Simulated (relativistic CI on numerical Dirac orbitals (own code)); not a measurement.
**Line list: Electric-dipole lines, Ts⁶⁸⁺**

Computed by Dirac-Coulomb-Breit CI, orbitals from a KLI potential per configuration, QED by a radiative potential, unscaled Slater integrals (own radial code, finite nucleus).

Configurations in the expansion (outside the closed core [Ar] 3d10): 4s2 4p6 4d10 4f3, 4s2 4p6 4d9 4f4, 4s2 4p6 4d10 4f2 5s, 4s2 4p5 4d10 4f4, 4s2 4p6 4d10 4f 5s2, 4s2 4p6 4d10 4f2 5p, 4s2 4p4 4d10 4f5, 4s2 4p6 4d9 4f3 5s, 4s 4p6 4d10 4f4, 4s2 4p6 4d10 4f 5s 5p, 4s2 4p6 4d9 4f2 5s2, 4s2 4p6 4d10 4f2 5d, 4s2 4p6 4d9 4f3 5p, 4s2 4p6 4d10 4f 5s 5d, 4s2 4p6 4d10 4f 5p2, 4s2 4p6 4d10 4f2 5f, 4s2 4p6 4d10 4f2 5g, 4s2 4p6 4d10 4f 5p 5d, 4p6 4d10 4f5, 4s2 4p5 4d10 4f3 5s, 4s2 4p6 4d10 4f2 6s, 4s2 4p5 4d10 4f2 5s2, 4s2 4p6 4d10 4f 5d2, 4s2 4p6 4d10 4f2 6p, 4s2 4p6 4d10 4f2 6d, 4s2 4p6 4d10 4f2 6g, 4s 4p6 4d10 4f2 5s2, 4s2 4p6 4d10 4f2 7s, 4p6 4d10 4f4 5s. Levels of other configurations are missing.

```csv
λ vac (Å),Lower,Upper,A (s⁻¹),gf,Branching (%)
22.612,4s2 4p6 4d10 4f3 2D°_3/2 [2],4s2 4p6 4d9 4f4 2D_3/2 [227],2.32e+12,7.12e-01,49.3
22.750,4s2 4p6 4d10 4f3 2K°_13/2 [6],4s2 4p6 4d9 4f4 2I_11/2 [393],6.71e+11,6.25e-01,15.9
22.752,4s2 4p6 4d10 4f3 2D°_3/2 [2],4s2 4p6 4d9 4f4 2F_5/2 [207],1.73e+12,8.05e-01,37.5
22.817,4s2 4p6 4d10 4f3 4I°_11/2 [4],4s2 4p6 4d9 4f4 2H_11/2 [353],8.31e+11,7.79e-01,21.6
22.852,4s2 4p6 4d10 4f3 4I°_11/2 [4],4s2 4p6 4d9 4f4 4K_13/2 [351],1.45e+12,1.59e+00,32.9
22.866,4s2 4p6 4d10 4f3 4I°_11/2 [4],4s2 4p6 4d9 4f4 2I_11/2 [350],9.31e+11,8.76e-01,40.9
22.899,4s2 4p6 4d10 4f3 4F°_5/2 [7],4s2 4p6 4d9 4f4 2D_5/2 [381],1.29e+12,6.09e-01,47.6
22.928,4s2 4p6 4d10 4f3 2F°_5/2 [3],4s2 4p6 4d9 4f4 2D_3/2 [227],2.37e+12,7.49e-01,50.4
22.953,4s2 4p6 4d10 4f3 2G°_9/2 [5],4s2 4p6 4d9 4f4 2H_9/2 [359],1.98e+12,1.57e+00,42.5
22.969,4s2 4p6 4d10 4f3 2F°_5/2 [3],4s2 4p6 4d9 4f4 2G_7/2 [221],2.32e+12,1.47e+00,86.0
22.971,4s2 4p6 4d10 4f3 4G°_7/2 [11],4s2 4p6 4d9 4f4 4F_7/2 [397],1.51e+12,9.55e-01,44.3
22.972,4s2 4p6 4d10 4f3 4I°_9/2 [1],4s2 4p6 4d9 4f4 4K_11/2 [149],5.95e+12,5.65e+00,99.9
23.004,4s2 4p6 4d10 4f3 2F°_5/2 [3],4s2 4p6 4d9 4f4 2G_7/2 [218],2.16e+12,1.37e+00,87.3
23.046,4s2 4p6 4d10 4f3 4F°_5/2 [7],4s2 4p6 4d9 4f4 4G_7/2 [369],1.14e+12,7.28e-01,25.9
23.052,4s2 4p6 4d10 4f3 2G°_9/2 [5],4s2 4p6 4d9 4f4 2H_11/2 [353],1.60e+12,1.53e+00,41.7
23.061,4s2 4p6 4d10 4f3 2G°_7/2 [8],4s2 4p6 4d9 4f4 4G_7/2 [369],2.19e+12,1.40e+00,49.5
23.073,4s2 4p6 4d10 4f3 2F°_5/2 [3],4s2 4p6 4d9 4f4 2F_5/2 [207],2.87e+12,1.37e+00,62.3
23.103,4s2 4p6 4d10 4f3 2G°_9/2 [5],4s2 4p6 4d9 4f4 2I_11/2 [350],7.68e+11,7.37e-01,33.7
23.107,4s2 4p6 4d10 4f3 4I°_9/2 [1],4s2 4p6 4d9 4f4 2H_11/2 [146],4.73e+11,4.55e-01,99.8
23.124,4s2 4p6 4d10 4f3 2L°_15/2 [10],4s2 4p6 4d9 4f4 2K_13/2 [376],2.18e+12,2.45e+00,63.7
23.151,4s2 4p6 4d10 4f3 4D°_5/2 [12],4s2 4p6 4d9 4f4 4F_3/2 [392],2.59e+12,8.33e-01,63.0
23.158,4s2 4p6 4d10 4f3 2I°_11/2 [15],4s2 4p6 4d9 4f4 2I_11/2 [393],2.11e+12,2.04e+00,50.1
23.175,4s2 4p6 4d10 4f3 2G°_7/2 [8],4s2 4p6 4d9 4f4 2H_9/2 [359],2.37e+12,1.90e+00,50.7
23.178,4s2 4p6 4d10 4f3 2K°_13/2 [6],4s2 4p6 4d9 4f4 2L_15/2 [355],1.50e+12,1.94e+00,34.8
23.197,4s2 4p6 4d10 4f3 4D°_5/2 [12],4s2 4p6 4d9 4f4 4H_7/2 [389],1.71e+12,1.11e+00,42.0
23.239,4s2 4p6 4d10 4f3 2K°_13/2 [6],4s2 4p6 4d9 4f4 2H_11/2 [353],9.39e+11,9.12e-01,24.4
23.276,4s2 4p6 4d10 4f3 2K°_13/2 [6],4s2 4p6 4d9 4f4 4K_13/2 [351],2.20e+12,2.50e+00,49.8
23.309,4s2 4p6 4d10 4f3 4I°_9/2 [1],4s2 4p6 4d9 4f4 2H_9/2 [138],1.48e+12,1.21e+00,99.8
23.317,4s2 4p6 4d10 4f3 4I°_9/2 [1],4s2 4p6 4d9 4f4 4I_9/2 [137],2.31e+12,1.89e+00,99.8
23.327,4s2 4p6 4d10 4f3 2I°_11/2 [15],4s2 4p6 4d9 4f4 2K_13/2 [376],1.15e+12,1.31e+00,33.5
23.354,4s2 4p6 4d10 4f3 2D°_3/2 [2],4s2 4p6 4d9 4f4 4D_1/2 [153],3.11e+12,5.08e-01,99.8
23.357,4s2 4p6 4d10 4f3 2D°_3/2 [2],4s2 4p6 4d9 4f4 2F_5/2 [152],2.53e+12,1.24e+00,74.9
23.383,4s2 4p6 4d10 4f3 2H°_9/2 [16],4s2 4p6 4d9 4f4 2I_11/2 [393],1.29e+12,1.26e+00,30.5
23.393,4s2 4p6 4d10 4f3 2L°_15/2 [10],4s2 4p6 4d9 4f4 2L_15/2 [355],2.81e+12,3.69e+00,65.1
23.404,4s2 4p6 4d10 4f3 4I°_11/2 [4],4s2 4p6 4d9 4f4 2H_9/2 [313],6.86e+11,5.63e-01,47.0
23.447,4s2 4p6 4d10 4f3 2G°_9/2 [5],4s2 4p6 4d9 4f4 4H_7/2 [326],2.44e+12,1.61e+00,81.2
23.471,4s2 4p6 4d10 4f3 2K°_13/2 [6],4s2 4p6 4d9 4f4 2H_11/2 [338],1.20e+12,1.19e+00,54.4
23.499,4s2 4p6 4d10 4f3 2G°_7/2 [8],4s2 4p6 4d9 4f4 2F_5/2 [339],1.66e+12,8.22e-01,61.1
23.500,4s2 4p6 4d10 4f3 2K°_13/2 [6],4s2 4p6 4d9 4f4 2I_13/2 [336],5.78e+11,6.70e-01,44.5
23.524,4s2 4p6 4d10 4f3 4I°_9/2 [1],4s2 4p6 4d9 4f4 4H_7/2 [129],2.52e+12,1.68e+00,95.6
23.619,4s2 4p6 4d10 4f3 2D°_3/2 [2],4s2 4p6 4d9 4f4 4F_3/2 [145],1.46e+12,4.89e-01,70.4
23.641,4s2 4p6 4d10 4f3 2L°_15/2 [10],4s2 4p6 4d9 4f4 2M_17/2 [341],2.94e+12,4.43e+00,99.9
23.720,4s2 4p6 4d10 4f3 2K°_13/2 [6],4s2 4p6 4d9 4f4 2K_15/2 [322],7.36e+11,9.93e-01,71.6
23.814,4s2 4p6 4d10 4f3 2K°_13/2 [6],4s2 4p6 4d9 4f4 2K_15/2 [316],7.83e+11,1.07e+00,91.2
23.836,4s2 4p6 4d10 4f3 4I°_11/2 [4],4s2 4p6 4d9 4f4 2I_13/2 [282],1.27e+12,1.51e+00,87.3
```

Terms are leading LS components. Brackets give the number of a level in order of energy, since labels repeat. The list gives strong lines, with weight on those to low levels, without lines whose two gauges differ by over a factor of 2.5, among the lowest 400 of 9933 levels, so that lines to higher ones, which can be the strongest, are missing. Levels whose partners in the same complex of configurations lie outside the list can be far off, and so can their lines. Rates are taken at the computed energies, electric ones in the length gauge.

At this charge energies of transitions that change n are usually good to better than 1 %, and those within a shell (Δn = 0) to a few per cent.

LS names give the leading component of a level, which can be under half, so a name can repeat, a term be missing and a line seem to break the LS rules.

Cost: the run behind this took 20 s on one thread (processor not recorded).
